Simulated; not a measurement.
Species: No LXXXIX. Configuration: [Ne] 3s2 3p2.

Method: Dirac Kohn-Sham, PBE, spin-unpolarised, spherical densities, point nucleus; open shells are shared between the two j in proportion to 2j + 1; computed with a radial shooting solver on a logarithmic mesh with Libxc functionals.

Energy parts (hartree):
| part | energy |
|---|---|
| total | -25505.3430 |
| kinetic | 36321.8115 |
| electron-nucleus | -63321.2004 |
| Hartree | 1746.6451 |
| exchange-correlation | -252.5993 |

Orbitals (lengths in bohr, moments of r in powers of bohr; <r^-3> diverges for s and p1/2):
orbital      occ.  eigenvalue (hartree)  <r^-3>       <r^4>
1s1/2           2             -5851.337       -   1.092e-07
2s1/2           2             -1395.840       -  0.00001336
2p1/2           2             -1364.455       -   7.342e-06
2p3/2           4             -1120.101   53250  0.00001659
3s1/2           2             -560.0851       -   0.0003796
3p1/2    0.666667             -548.9059       -   0.0003048
3p3/2     1.33333             -481.5609   16460   0.0005183

The highest occupied level is 3p3/2 at -13103.9 eV. Summed over all electrons, <r^2> = 0.08684 bohr^2, which gives a Langevin (diamagnetic) susceptibility term of -0.0688 x 10^-6 cm^3/mol. For comparison, the ionisation energy in NIST's Atomic Spectra Database is 15000 eV (theoretical). In exact Kohn-Sham theory the highest level is minus the ionisation energy, but local and semilocal functionals leave it too shallow, through self-interaction and a potential that decays too fast; potentials with the right tail come closer. The density falls to 0.001 e/bohr^3 at r = 0.39 bohr.

Beside tabulated values, note that spin-unpolarised runs miss the spin-polarisation part of the exchange energy of open shells.

Cost: the calculation behind this took 0.06 s of wall time on one thread (processor not recorded).
